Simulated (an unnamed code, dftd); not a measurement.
System: AlN, charge 0, triplet. AlN (SMILES [N]=[Al], triplet).
B3LYP-D3(BJ)/def2-TZVP minimum from the unnamed code:
```xyz
2

Al     0.0000     0.0000    -0.6274
N      0.0000     0.0000     1.1651
```
Charge 0, spin multiplicity 3.

Property: enthalpy of formation at 298 K (by atomisation, with harmonic B3LYP-D3(BJ) thermal terms and the atoms' measured values of the G2/97 table; no spin-orbit terms), in kcal/mol. UHF or UKS for unpaired electrons; spin-orbit terms are left out. Correlated methods leave the cores frozen. Rows without X2C or -DK are non-relativistic. CBS(X,Y): correlation extrapolated as X^-3, Hartree-Fock from the larger set (Q,5: extrapolated as (X+1)exp(-9√X)). A bracket is a step between two methods taken in the basis named. The functionals are non-relativistic, so their misses hold any scalar relativity. '+ core + X2C': CCSD(T) terms for core correlation (cc-pwCVTZ, 1s frozen past Ne) and scalar relativity (cc-pVTZ-DK). Where a partner has so few electrons that a lower coupled-cluster level is exact, that level stands in. The UHF reference of AlN ([N]=[Al], triplet) is spin-contaminated (<S^2> up to 0.07 over the pure value in the sets run). The determinant of AlN ([N]=[Al], triplet) is a saddle point of the SCF energy; a lower one exists, which strains HF and MP2.

```csv
level,program,enthalpy of formation at 298 K (kcal/mol),difference against the last row
HF/cc-pV(Q+d)Z,unnamed code,177.9,46.2
r2SCAN-D4/def2-TZVPD,unnamed code + dftd4,129.2,-2.5
r2SCAN/def2-TZVPD,unnamed code,129.3,-2.4
CCSD(T)/cc-pV(T+d)Z,unnamed code,140.1,8.4
CCSDT(Q)/cc-pV(D+d)Z,unnamed code,149.9,18.2
CCSDT(Q)/cc-pV(T+d)Z,unnamed code,138.5,6.8
CCSDT(Q)/cc-pV(Q+d)Z,unnamed code,134.5,2.8
CCSDTQ/cc-pV(D+d)Z,unnamed code,150.0,18.3
"CCSD(T)/CBS(cc-pV(Q+d)Z,cc-pV(5+d)Z) + [CCSDT(Q) - CCSD(T)]/cc-pV(T+d)Z + [CCSDTQ - CCSDT(Q)]/cc-pV(D+d)Z + core + X2C",unnamed code,131.8,0.1
"CCSD(T)/CBS(cc-pV(Q+d)Z,cc-pV(5+d)Z) + [CCSDT(Q) - CCSD(T)]/cc-pV(Q+d)Z + [CCSDTQ - CCSDT(Q)]/cc-pV(D+d)Z + core + X2C",unnamed code,131.7,0.0
```
